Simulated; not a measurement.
Reaction (redistribution): `B[SiH2]B` + `C#CN[SiH3]` → `B[SiH2]N[SiH3]` + `BC#C`

Computed with an electronic-structure code on PBE0-D4/def2-TZVP structures; ΔE is electronic, products minus reactants. CCSD(T)/CBS is the MP2 limit (def2-TZVPP, def2-QZVPP) plus CCSD(T) − MP2 in def2-TZVPP, frozen cores. Functionals use def2-TZVPP. One conformer a species, not always the lowest.

```tsv
species	BLYP-D4 energy (Eh)
`B[SiH2]B`	-342.70442
`C#CN[SiH3]`	-423.42455
`B[SiH2]N[SiH3]`	-663.41108
`BC#C`	-102.78037
```

Task: Work out ΔE.

Result: ΔE = (-663.41108) + (-102.78037) − (-342.70442) − (-423.42455) = -0.06248 Eh = -39.2 kcal/mol. CCSD(T)/CBS gives -41.9 kcal/mol.

Largest T1 diagnostic among the species: 0.015.

Leaving LDA and LC-ωPBE aside and taking each functional with its dispersion term where it has one, the values, not all of them listed here, spread over 6.7 kcal/mol, from BHLYP-D4 to PBE-D4. LDA lies +1.4 kcal/mol from PBE without D4. At CCSD(T), def2-SVP lies +4.7 kcal/mol from the extrapolated value and def2-TZVPP +0.6 kcal/mol.

Wall-clock times of runs on species here (6 to 12 atoms): CCSD(T)/def2-SVP single point (4 runs), 0.85 to 4.7 s each; PBE0-D4/def2-TZVP vibrational analysis (3 runs), 74 s to 2.2 min each. They ran on 2 to 4 threads of AMD EPYC 7B13 or Arm Neoverse V1 (where recorded). Some hosts were shared with other jobs. The program was a development build.
